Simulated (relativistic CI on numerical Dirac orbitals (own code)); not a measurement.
## What each ingredient does to the levels of Hs83+

Base calculation: Dirac-Coulomb-Breit CI, separate exchange-only KLI orbitals for each configuration, model QED (radiative potential, 1s self-energy scaled to tabulated hydrogen-like ionisation energies), unscaled Slater integrals.

Configurations in the expansion (outside the closed core [Ne]): 3s2 3p6 3d7, 3s2 3p5 3d8, 3s2 3p4 3d9, 3s 3p6 3d8, 3p6 3d9, 3s 3p5 3d9, 3s2 3p6 3d6 4s, 3s2 3p6 3d6 4p, 3s2 3p4 3d8 4s, 3s2 3p6 3d6 4d, 3s2 3p5 3d7 4s, 3s2 3p6 3d6 4f, 3s2 3p4 3d8 4p, 3s2 3p6 3d5 4s2, 3s2 3p5 3d7 4p, 3s2 3p4 3d8 4d, 3s2 3p6 3d5 4s 4p, 3s 3p5 3d8 4s, 3s2 3p5 3d7 4d, 3s2 3p6 3d5 4s 4d, 3s2 3p6 3d6 5s, 3s2 3p6 3d5 4p2, 3s2 3p5 3d6 4s2, 3s2 3p5 3d7 4f, 3s2 3p6 3d6 5p, 3s 3p6 3d7 4s, 3s2 3p6 3d6 5d, 3s 3p5 3d8 4d, 3s2 3p6 3d6 5f, 3p6 3d8 4s, 3s 3p6 3d7 4p, 3s2 3p5 3d7 5s, 3p6 3d8 4p, 3p6 3d7 4s2. Levels of other configurations are missing.

Variants: (1) P86 correlation estimate; (2) QED terms removed; (3) one mean potential for all configurations. Shifts of the energy above 3s2 3p6 3d7 4F_9/2, in eV, for the lowest level and the first level of each name with at least 55 % of one term (blank where a level changes its place among those of its configuration and J or its character, or is not in the variant):

| Level | Base | Δ(1) | Δ(2) | Δ(3) |
| --- | --- | --- | --- | --- |
| 3s2 3p6 3d7 4F_9/2 | 0.00 | 0.00 | 0.00 | 0.00 |
| 3s2 3p6 3d7 4F_7/2 | 407.20 | 0.00 | -0.83 | 0.00 |
| 3s2 3p6 3d7 2H_11/2 | 427.28 | 0.00 | -0.83 | 0.00 |
| 3s2 3p6 3d7 2F_7/2 | 443.08 | 0.00 | -0.83 | 0.00 |
| 3s2 3p6 3d7 2F_5/2 | 449.06 | 0.00 | -0.82 | 0.00 |
| 3s2 3p6 3d7 2D_3/2 | 482.14 | 0.00 | -0.82 | 0.00 |
| 3s2 3p6 3d7 4F_5/2 | 824.72 | 0.00 | -1.66 | 0.00 |
| 3s2 3p5 3d8 4G°_11/2 | 981.89 | +0.41 | +4.14 | -0.89 |
| 3s2 3p5 3d8 4F°_9/2 | 1011.95 | +0.41 | +4.15 | -0.89 |
| 3s2 3p5 3d8 2P°_1/2 | 1034.12 | +0.41 | +4.15 | -0.89 |
| 3s2 3p5 3d8 2P°_3/2 | 1059.77 | +0.41 | +4.16 | -0.89 |
| 3s2 3p5 3d8 4G°_9/2 | 1400.39 | +0.41 | +3.31 | -0.89 |
| 3s2 3p5 3d8 2H°_11/2 | 1430.36 | +0.41 | +3.32 | -0.89 |
| 3s2 3p5 3d8 2G°_9/2 | 1464.74 | +0.41 | +3.32 | -0.89 |
| 3s2 3p5 3d8 2F°_5/2 | 1486.90 | +0.41 | +3.34 | -0.89 |
| 3s2 3p5 3d8 4D°_1/2 | 1854.85 | +0.41 | +2.50 | -0.89 |
| 3s2 3p4 3d9 4F_9/2 | 2023.13 | +0.77 | +7.99 | -1.61 |
| 3s2 3p4 3d9 2P_1/2 | 2040.63 | +0.77 | +7.99 | -1.60 |
| 3s2 3p4 3d9 2D_5/2 | 2071.42 | +0.77 | +7.99 | -1.59 |
| 3s2 3p4 3d9 4P_1/2 | 2469.83 | +0.77 | +7.19 | -1.62 |
| 3s2 3p4 3d9 2D_3/2 | 2504.56 | +0.77 | +7.19 | -1.61 |

At this charge energies of transitions that change n are usually good to better than 1 %, and those within a shell (Δn = 0) to a few per cent.

Ionisation energy from the two ground configurations alone: base 11830.8 eV. The NIST ASD value (theoretical) is 11830 eV.

LS names give the leading component of a level, which can be under half, so a name can repeat, a term be missing and a line seem to break the LS rules.

Timing: 4 timed runs behind this took 14 to 18 s of wall time each, on one thread (processor not recorded).
